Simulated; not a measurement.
Values are calculated unless marked as measured or tabulated.
Species: Tm II. Configuration: [Kr] 4d10 4f13 5s2 5p5 6s1 5d1 (not the ground configuration).

Code: a radial shooting solver on a logarithmic mesh with Libxc functionals. Model: scalar-relativistic Kohn-Sham, PBE, spin-polarised, spherical densities, point nucleus; open shells are filled with parallel spins first (spin-orbit coupling, left out, can overturn this in heavy ions).

Energy parts (eV):
total: -369157.05
kinetic: 401306.77
electron-nucleus: -906765.27
Hartree: 144053.53
exchange-correlation: -7752.08

Orbitals (lengths in bohr, moments of r in powers of bohr; r(max) is where P^2 peaks):
orbital  occ.  eigenvalue (eV)       <r^4>   r(max)
1s up       1        -59302.20   8.073e-07  0.01261
1s down     1        -59302.12   8.073e-07  0.01261
2s up       1        -10013.23   0.0001248  0.07188
2s down     1        -10013.15   0.0001248  0.07188
2p up       3        -8841.382  0.00009540  0.05854
2p down     3        -8841.287  0.00009540  0.05854
3s up       1        -2257.926    0.004691   0.2032
3s down     1        -2257.462    0.004689   0.2032
3p up       3        -1903.141    0.004970   0.2002
3p down     3        -1902.668    0.004967   0.2001
3d up       5        -1465.424    0.003887   0.1633
3d down     5        -1465.039    0.003884   0.1633
4s up       1        -452.9747      0.1141   0.4643
4s down     1        -451.9998      0.1141   0.4643
4p up       3        -336.4599      0.1517   0.4857
4p down     3        -335.4943      0.1515   0.4857
4d up       5        -181.8179      0.2367   0.5013
4d down     5        -180.8266      0.2359   0.5013
5s up       1         -63.7587       4.259    1.090
5s down     1         -62.0894       4.227    1.088
5p up       3         -36.9547       9.098    1.248
5p down     2         -35.1753       9.063    1.246
4f up       7         -13.3256       2.455   0.4964
4f down     6         -12.1154       2.304   0.4962
6s up       1         -10.4766       252.9    2.983
6s down     0          -8.8141       260.0    2.994
5d up       1          -8.6128       109.5    1.856
5d down     0          -6.8257       117.3    1.859

The highest occupied level is 5d up at -8.613 eV. The configuration is held as typed, so some empty levels lie below it. Summed over all electrons, <r^2> = 54.13 bohr^2, which gives a Langevin (diamagnetic) susceptibility term of -42.9 x 10^-6 cm^3/mol. Spin moment in Bohr magnetons: 4. The density falls to 0.001 e/bohr^3 at r = 4.47 bohr.

Time and hardware: the calculation behind this took 0.36 s on one thread (processor not recorded).
